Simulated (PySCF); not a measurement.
Isomers of C6H15PSi.

All values: PBE0/pcSseg-1 (PySCF) at GFN2-xTB geometries, gas phase, one conformer each.

Question: Rank by the lowest IAO charge on any atom, lowest value first.
A. `[CH2:1]=[C:2]([CH3:3])[P:4]([CH2:5][CH3:6])[CH2:7][SiH3:8]` with C1–C2–P4–C5 -111°, C2–P4–C5–C6 68°, C2–P4–C7–Si8 -178°
B. `[CH3:1][CH2:2][SiH:3]1[CH2:4][CH2:5][PH:6][CH2:7][CH2:8]1` with C1–C2–Si3–C4 -179°, C2–Si3–C4–C5 -172°, Si3–C4–C5–P6 62°, C4–C5–P6–C7 -61°, C5–P6–C7–C8 60°
C. `[SiH3:1][PH:2][CH:3]1[CH2:4][CH2:5][CH2:6][CH2:7][CH2:8]1` with Si1–P2–C3–C4 -167°, P2–C3–C4–C5 -179°, C3–C4–C5–C6 58°, C4–C5–C6–C7 -57°, C5–C6–C7–C8 57°
D. `[CH3:1][CH2:2][CH2:3][P:4]1[CH2:5][CH:6]([SiH3:7])[CH2:8]1` with C1–C2–C3–P4 -179°, C2–C3–P4–C5 -87°, C3–P4–C5–C6 -85°, P4–C5–C6–Si7 -137°, C5–C6–C8–P4 14°, C3–P4–C8–C6 86°
E. `[CH3:1][CH2:2][P:3]([SiH2:4][CH3:5])[CH:6]1[CH2:7][CH2:8]1` with C1–C2–P3–Si4 175°, C2–P3–Si4–C5 -173°, C2–P3–C6–C7 -170°
F. `[CH2:1]=[P@@:2]1([CH3:3])[CH2:4][C@@H:5]([CH3:6])[C@H:7]1[SiH3:8]` with C1–P2–C4–C5 124°, P2–C4–C5–C6 -103°, C4–C5–C7–Si8 -138°, C1–P2–C7–C5 -97°

Answer: F (-0.883 e), A (-0.724 e), E (-0.706 e), B (-0.541 e), D (-0.432 e), C (-0.256 e).

Question: Rank by LUMO energy, lowest first.
A. `C/C([SiH3])=P\C(C)(C)C`
B. `[CH2:1]=[P@@:2]1([CH3:3])[CH2:4][C@@H:5]([CH3:6])[C@H:7]1[SiH3:8]` with C1–P2–C4–C5 124°, P2–C4–C5–C6 -103°, C4–C5–C7–Si8 -138°, C1–P2–C7–C5 -97°
C. `[CH3:1][CH2:2][SiH:3]1[CH2:4][CH2:5][PH:6][CH2:7][CH2:8]1` with C1–C2–Si3–C4 -179°, C2–Si3–C4–C5 -172°, Si3–C4–C5–P6 62°, C4–C5–P6–C7 -61°, C5–P6–C7–C8 60°
D. `[CH3:1][CH2:2][P:3]1[CH2:4][CH2:5][SiH2:6][CH2:7][CH2:8]1` with C1–C2–P3–C4 177°, C2–P3–C4–C5 -171°, P3–C4–C5–Si6 64°, C4–C5–Si6–C7 -47°, C5–Si6–C7–C8 47°
E. `[CH3:1][CH:2]([CH3:3])[CH:4]1[CH2:5][P:6]([SiH3:7])[CH2:8]1` with C1–C2–C4–C5 175°, C2–C4–C5–P6 -131°, C4–C5–P6–Si7 105°, C5–P6–C8–C4 -7°, C2–C4–C8–P6 131°
F. `[CH3:1]/[CH:2]=[P:3]/[CH2:4][Si:5]([CH3:6])([CH3:7])[CH3:8]` with C2–P3–C4–Si5 -79°

Answer: A (-1.56 eV), F (-1.20 eV), E (0.16 eV), B (0.52 eV), D (0.89 eV), C (1.03 eV).

Question: Rank by the highest Hirshfeld charge on any atom, highest value first.
A. `[CH3:1][CH2:2][P:3]([SiH2:4][CH3:5])[CH:6]1[CH2:7][CH2:8]1` with C1–C2–P3–Si4 175°, C2–P3–Si4–C5 -173°, C2–P3–C6–C7 -170°
B. `[SiH3:1][PH:2][CH:3]1[CH2:4][CH2:5][CH2:6][CH2:7][CH2:8]1` with Si1–P2–C3–C4 -167°, P2–C3–C4–C5 -179°, C3–C4–C5–C6 58°, C4–C5–C6–C7 -57°, C5–C6–C7–C8 57°
C. `[CH3:1][CH2:2][SiH:3]1[CH2:4][CH2:5][PH:6][CH2:7][CH2:8]1` with C1–C2–Si3–C4 -179°, C2–Si3–C4–C5 -172°, Si3–C4–C5–P6 62°, C4–C5–P6–C7 -61°, C5–P6–C7–C8 60°
D. `[CH2:1]=[C:2]([CH3:3])[P:4]([CH3:5])[SiH:6]([CH3:7])[CH3:8]` with C1–C2–P4–C5 17°, C2–P4–Si6–C7 -158°
E. `[CH3:1]/[CH:2]=[P:3]/[CH2:4][Si:5]([CH3:6])([CH3:7])[CH3:8]` with C2–P3–C4–Si5 -79°
F. `[CH3:1][CH2:2][P:3]1[CH2:4][CH2:5][SiH2:6][CH2:7][CH2:8]1` with C1–C2–P3–C4 177°, C2–P3–C4–C5 -171°, P3–C4–C5–Si6 64°, C4–C5–Si6–C7 -47°, C5–Si6–C7–C8 47°

Answer: E (+0.414 e), C (+0.365 e), F (+0.336 e), D (+0.318 e), A (+0.279 e), B (+0.247 e).

All values together:

```tsv
SMILES	μ (D)	HOMO (eV)	LUMO (eV)	lowest IAO charge (e)	highest IAO charge (e)	lowest Hirshfeld charge (e)	highest Hirshfeld charge (e)
CCCP1CC([SiH3])C1	1.36	-6.34	0.46	-0.432 (C)	+0.591 (Si)	-0.117 (C)	+0.305 (Si)
C=C(C)P(C)[SiH](C)C	0.86	-6.23	0.15	-0.710 (C)	+0.729 (Si)	-0.216 (C)	+0.318 (Si)
[SiH3]PC1CCCCC1	1.52	-6.93	0.26	-0.256 (C)	+0.400 (Si)	-0.078 (H)	+0.247 (Si)
C=[P@@]1(C)C[C@@H](C)[C@H]1[SiH3]	2.77	-5.39	0.52	-0.883 (C)	+1.141 (P)	-0.312 (C)	+0.361 (P)
CC(C)C1CP([SiH3])C1	1.60	-6.56	0.16	-0.426 (C)	+0.397 (Si)	-0.118 (C)	+0.244 (Si)
C=C(C)P(CC)C[SiH3]	1.64	-6.54	-0.05	-0.724 (C)	+0.604 (Si)	-0.205 (C)	+0.306 (Si)
CCP1CC[SiH2]CC1	1.03	-6.53	0.89	-0.537 (C)	+0.749 (Si)	-0.163 (C)	+0.336 (Si)
CC[SiH]1CCPCC1	1.62	-6.61	1.03	-0.541 (C)	+0.901 (Si)	-0.165 (C)	+0.365 (Si)
CCP([SiH2]C)C1CC1	1.12	-6.55	0.49	-0.706 (C)	+0.568 (Si)	-0.213 (C)	+0.279 (Si)
C/C([SiH3])=P\C(C)(C)C	1.87	-6.92	-1.56	-0.491 (C)	+0.606 (Si)	-0.131 (C)	+0.287 (Si)
C/C=P/C[Si](C)(C)C	1.38	-6.61	-1.20	-0.737 (C)	+1.074 (Si)	-0.224 (C)	+0.414 (Si)
C[Si](C)(C)P1CCC1	1.48	-6.29	0.28	-0.713 (C)	+0.872 (Si)	-0.219 (C)	+0.351 (Si)
```

Conformers: `[CH3:1][CH2:2][CH2:3][P:4]1[CH2:5][CH:6]([SiH3:7])[CH2:8]1` with C1–C2–C3–P4 -179°, C2–C3–P4–C5 -87°, C3–P4–C5–C6 -85°, P4–C5–C6–Si7 -137°, C5–C6–C8–P4 14°, C3–P4–C8–C6 86°; `[CH2:1]=[C:2]([CH3:3])[P:4]([CH3:5])[SiH:6]([CH3:7])[CH3:8]` with C1–C2–P4–C5 17°, C2–P4–Si6–C7 -158°; `[SiH3:1][PH:2][CH:3]1[CH2:4][CH2:5][CH2:6][CH2:7][CH2:8]1` with Si1–P2–C3–C4 -167°, P2–C3–C4–C5 -179°, C3–C4–C5–C6 58°, C4–C5–C6–C7 -57°, C5–C6–C7–C8 57°; `[CH2:1]=[P@@:2]1([CH3:3])[CH2:4][C@@H:5]([CH3:6])[C@H:7]1[SiH3:8]` with C1–P2–C4–C5 124°, P2–C4–C5–C6 -103°, C4–C5–C7–Si8 -138°, C1–P2–C7–C5 -97°; `[CH3:1][CH:2]([CH3:3])[CH:4]1[CH2:5][P:6]([SiH3:7])[CH2:8]1` with C1–C2–C4–C5 175°, C2–C4–C5–P6 -131°, C4–C5–P6–Si7 105°, C5–P6–C8–C4 -7°, C2–C4–C8–P6 131°; `[CH2:1]=[C:2]([CH3:3])[P:4]([CH2:5][CH3:6])[CH2:7][SiH3:8]` with C1–C2–P4–C5 -111°, C2–P4–C5–C6 68°, C2–P4–C7–Si8 -178°; `[CH3:1][CH2:2][P:3]1[CH2:4][CH2:5][SiH2:6][CH2:7][CH2:8]1` with C1–C2–P3–C4 177°, C2–P3–C4–C5 -171°, P3–C4–C5–Si6 64°, C4–C5–Si6–C7 -47°, C5–Si6–C7–C8 47°; `[CH3:1][CH2:2][SiH:3]1[CH2:4][CH2:5][PH:6][CH2:7][CH2:8]1` with C1–C2–Si3–C4 -179°, C2–Si3–C4–C5 -172°, Si3–C4–C5–P6 62°, C4–C5–P6–C7 -61°, C5–P6–C7–C8 60°; `[CH3:1][CH2:2][P:3]([SiH2:4][CH3:5])[CH:6]1[CH2:7][CH2:8]1` with C1–C2–P3–Si4 175°, C2–P3–Si4–C5 -173°, C2–P3–C6–C7 -170°; `[CH3:1]/[CH:2]=[P:3]/[CH2:4][Si:5]([CH3:6])([CH3:7])[CH3:8]` with C2–P3–C4–Si5 -79°; `[CH3:1][Si:2]([CH3:3])([CH3:4])[P:5]1[CH2:6][CH2:7][CH2:8]1` with Si2–P5–C6–C7 87°, P5–C6–C7–C8 13°, C6–C7–C8–P5 -13°, Si2–P5–C8–C7 -87°.

Timing: 12 timed runs behind this (PBE0/pcSseg-1 NMR shielding; inputs of 23 atoms) needed 32 s to 3.1 min of wall time each (median 54 s), on one thread of various Arm Neoverse and Intel Xeon processors (where recorded). Some hosts were shared with other jobs.
